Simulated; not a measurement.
`CB(Cl)Br` + `C[S][Ge][SH]` → `C[S][Ge][S]C` + `ClBBr`  (substitution at a C–B bond)

Calculated with an electronic-structure code (gas phase, PBE0-D4/def2-TZVP geometries, no zero-point term in ΔE). CBS: MP2 limit from def2 TZ/QZ plus the TZ coupled-cluster correction, frozen cores. DFT in def2-TZVPP. B3LYP here is the variant with VWN-RPA as its local correlation; programs differ in this. For Br, Ge outer-core shells are correlated without core-valence functions, which leaves a few kJ/mol of doubt a bond. Scalar relativity is left out up to krypton. One conformer a species, not always the lowest.

Question: Is it downhill or uphill in electronic energy at CCSD(T)/CBS, and by how much? (An estimate is asked.)

Answer: The calculation gave: Uphill: ΔE = +62.1 kJ/mol.

Question: What do these levels give: PBE-D4, r2SCAN-D4, B3LYP-D4, r2SCAN, PBE0, B3LYP, HF/def2-TZVPP, MP2/def2-TZVPP, SCS-MP2/def2-TZVPP, CCSD/def2-TZVPP, MP2/def2-QZVPP, CCSD/CBS(def2)? (Best estimate.)

Answer: Computed: PBE-D4 61.8, r2SCAN-D4 66.1, B3LYP-D4 62.0, r2SCAN 66.7, PBE0 66.4, B3LYP 64.9, HF/def2-TZVPP 68.1, MP2/def2-TZVPP 62.9, SCS-MP2/def2-TZVPP 61.4, CCSD/def2-TZVPP 66.0, MP2/def2-QZVPP 62.1, CCSD/CBS(def2) 64.6 kJ/mol.

Largest T1 diagnostic among the species: 0.014.

In def2-TZVPP, CCSD(T) changes the Hartree–Fock value by −4.6 kJ/mol (the triples alone add −2.5 kJ/mol) and MP2 changes it by −5.2 kJ/mol.

Wall-clock times of runs on species here (4 to 11 atoms): PBE-D4/def2-TZVPP single point (4 runs), 1.2 to 5.5 s each on 2 threads, plus one NVIDIA H100 GPU for one of the runs; PBE0-D4/def2-TZVP vibrational analysis (3 runs), 21 s to 3.1 min each on 2 threads, plus one NVIDIA H100 GPU for one of the runs. The processor was AMD EPYC 7R13 (where recorded). Some hosts and some GPUs were shared, so the times are rough. The program was a development build.
